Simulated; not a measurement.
Two members of one family (SiC nanocrystals, H-capped), computed with an electronic-structure code in the gas phase. Binding counts from free atoms in the multiplicity of their measured ground term, without zero-point energy. The structures are stationary points that may keep the symmetry of their start.

First: C4H14Si4, cut from wurtzite (singlet, charge 0, PBE-D4/def2-SVP geometry).

```xyz
22

Si   -1.061    1.004   -1.407
C    -1.015   -0.902   -1.498
Si    1.776    0.972   -0.124
C    -0.021    1.562    0.086
C     1.780   -0.935   -0.220
Si    0.023   -1.636   -0.090
Si   -0.753    0.839    1.686
C    -0.725   -1.065    1.559
H    -0.503    1.606   -2.673
H    -2.481    1.489   -1.249
H    -0.595   -1.223   -2.475
H    -2.049   -1.306   -1.450
H     2.364    1.564   -1.382
H     2.608    1.443    1.043
H    -0.036    2.672    0.146
H     2.241   -1.263   -1.176
H     2.409   -1.351    0.596
H     0.043   -3.144   -0.172
H    -2.167    1.333    1.870
H     0.057    1.299    2.872
H    -1.756   -1.465    1.658
H    -0.138   -1.491    2.401
```

```json
{"level": "PBE-D4/def2-TZVP", "HOMO (eV)": "-6.79", "LUMO (eV)": "-0.63", "gap (eV)": "6.16", "binding per atom (eV)": "3.85"}
{"level": "r2SCAN-D4/def2-TZVP", "HOMO (eV)": "-7.05", "LUMO (eV)": "-0.28", "gap (eV)": "6.77", "binding per atom (eV)": "3.84"}
{"level": "B3LYP-D4/6-31G", "HOMO (eV)": "-7.65", "LUMO (eV)": "0.61", "gap (eV)": "8.26", "binding per atom (eV)": "3.61"}
{"level": "PBE0-D4/def2-SVP", "HOMO (eV)": "-7.98", "LUMO (eV)": "0.56", "gap (eV)": "8.54", "binding per atom (eV)": "3.84"}
{"level": "PBE0-D4/def2-TZVP", "HOMO (eV)": "-7.98", "LUMO (eV)": "0.18", "gap (eV)": "8.15", "binding per atom (eV)": "3.83"}
```

Second: C6H16Si4, cut from zinc blende (singlet, charge 0, PBE-D4/def2-SVP geometry).

```csv
atom,x (Å),y (Å),z (Å)
C1,0.229,2.134,0.376
C2,2.117,-0.139,-0.499
C3,0.464,-0.418,2.087
C4,-2.117,0.139,0.499
C5,-0.229,-2.134,-0.376
C6,-0.464,0.418,-2.088
Si7,1.431,0.804,1.001
Si8,-1.198,1.370,-0.617
Si9,0.725,-0.946,-1.509
Si10,-0.958,-1.229,1.126
H11,0.778,2.864,-0.258
H12,-0.180,2.703,1.240
H13,2.693,0.558,-1.146
H14,2.830,-0.920,-0.155
H15,0.060,0.113,2.977
H16,1.153,-1.204,2.470
H17,-2.561,0.678,1.364
H18,-2.962,-0.316,-0.063
H19,0.448,-2.946,-0.031
H20,-1.047,-2.622,-0.952
H21,0.074,1.123,-2.758
H22,-1.285,-0.033,-2.688
H23,2.557,1.435,1.788
H24,-2.141,2.449,-1.103
H25,1.295,-1.688,-2.695
H26,-1.712,-2.196,2.011
```

Q: Estimate how these quantities change from the first to the second (second minus first).

A: 
| level | Δ HOMO (eV) | Δ LUMO (eV) | Δ gap (eV) | Δ binding per atom (eV) |
| --- | --- | --- | --- | --- |
| PBE-D4/def2-TZVP | 0.28 | 0.17 | -0.10 | 0.26 |
| r2SCAN-D4/def2-TZVP | 0.28 | 0.25 | -0.02 | 0.25 |
| B3LYP-D4/6-31G | 0.26 | 0.52 | 0.26 | 0.26 |
| PBE0-D4/def2-SVP | 0.28 | 0.09 | -0.19 | 0.26 |
| PBE0-D4/def2-TZVP | 0.27 | 0.16 | -0.10 | 0.26 |

Timing: 21 timed runs behind this (inputs of 22 to 26 atoms) took 2.8 s to 2.3 min of wall time each (median 15 s), on 2 to 4 threads of AMD EPYC 7R13 or Arm Neoverse V2, plus one NVIDIA H100 GPU for 12 of the runs. Among them: B3LYP-D4/6-31G single point (2 runs), 2.8 to 15 s each on 2 to 4 threads, plus one NVIDIA H100 GPU for one of the runs; r2SCAN-D4/def2-TZVP single point (2 runs), 13 to 15 s each on 2 to 4 threads, plus one NVIDIA H100 GPU for one of the runs; PBE-D4/def2-SVP relaxation (2 runs), 10 to 20 s each on 2 to 4 threads, plus one NVIDIA H100 GPU for one of the runs; PBE0-D4/def2-TZVP single point (7 runs), 11 s to 2.3 min each on 2 to 4 threads, plus one NVIDIA H100 GPU for 4 of the runs. This isn't a like-for-like benchmark. The hosts and some GPUs were shared, so the times are rough. The program was a development build.
